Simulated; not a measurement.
Valence configurations of neutral mendelevium (all share [Rn]). Calculated with a radial shooting solver on a logarithmic mesh with Libxc functionals: scalar-relativistic Kohn-Sham, PBE, spin-polarised, spherical densities, finite nucleus; open shells are filled with parallel spins first (spin-orbit coupling, left out, can overturn this in heavy ions); Fermi nuclear charge, rms radius 5.89 fm (estimated from 0.836 A^(1/3) + 0.57 fm). Energies are relative to 5f13 7s2; eigenvalues in eV for spin up.

| valence | E (eV) | moment (Bohr magnetons) | e(5f) | e(6d) | e(7p) | e(7s) |
|---|---|---|---|---|---|---|
| 5f13.5 7s1.5 | -0.119 | 1 | -2.989 | - | - | -3.673 |
| 5f13 7s2 | 0.000 | 1 | -5.708 | - | - | -4.094 |
| 5f14 7s1 | 0.563 | 1 | -0.636 | - | - | -3.280 |
| 5f13 7s1.5 7p0.5 | 1.539 | 2 | -6.700 | - | -1.441 | -4.927 |
| 5f12.5 6d0.5 7s2 | 2.813 | 2 | -8.443 | -1.134 | - | -4.727 |
| 5f13 6d1 7s1 | 3.157 | 3 | -5.736 | -0.900 | - | -4.676 |
| 5f13.5 6d1 7s0.5 | 3.293 | 2 | -3.742 | -0.673 | - | -4.399 |
| 5f12.5 6d1 7s1.5 | 4.340 | 3 | -8.230 | -1.255 | - | -4.907 |
| 5f12 7s2 7p1 | 7.308 | 3 | -13.655 | - | -2.141 | -6.522 |
| 5f12 6d1 7s1 7p1 | 9.553 | 5 | -12.537 | -3.173 | -2.122 | -6.507 |

NIST lists [Rn] 5f13 7s2 as the ground configuration; this level of theory puts 5f13.5 7s1.5 lower, by 0.119 eV. The energies are those of spherical high-spin densities, not of single terms.

Cost: 10 timed runs behind this needed 0.39 to 0.96 s of wall time each (median 0.41 s), on one thread (processor not recorded).
